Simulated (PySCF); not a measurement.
H6BP (SMILES B.P), singlet, geometry from GFN2-xTB.

The PySCF input:
```python
from pyscf import gto, scf, dft, tdscf

mol = gto.Mole()
mol.atom = '''
    B     0.45981719    1.06059716    0.72814062
    H     1.59393083    0.79080725    0.97315268
    H     0.33490338    2.00020334    0.00663664
    H    -0.24359546    1.09609815    1.68885992
    P    -0.18166544   -0.41902272   -0.28767517
    H     0.41388956   -0.76162515   -1.49216851
    H    -1.48827397   -0.44559527   -0.75128539
    H    -0.18495869   -1.69753335    0.24922903
'''
mol.basis = 'def2-svpd'
mol.verbose = 3
mol.build()

mf = dft.RKS(mol)
mf.xc = 'pbe0'
mf.kernel()
td = mf.TDA()
td.nstates = 5
td.kernel()
td.analyze()
```

Task: What does this run give for the excitation energies found, nuclear repulsion energy?

Result: 
```json
{
 "excitation_energies_found": "7.73, 7.73, 7.80, 7.88, 7.88 eV",
 "nuclear_repulsion_energy": "59.9799 Eh"
}
```

Task: Roughly what does it cost on one core?

Result: roughly 50 core-seconds.
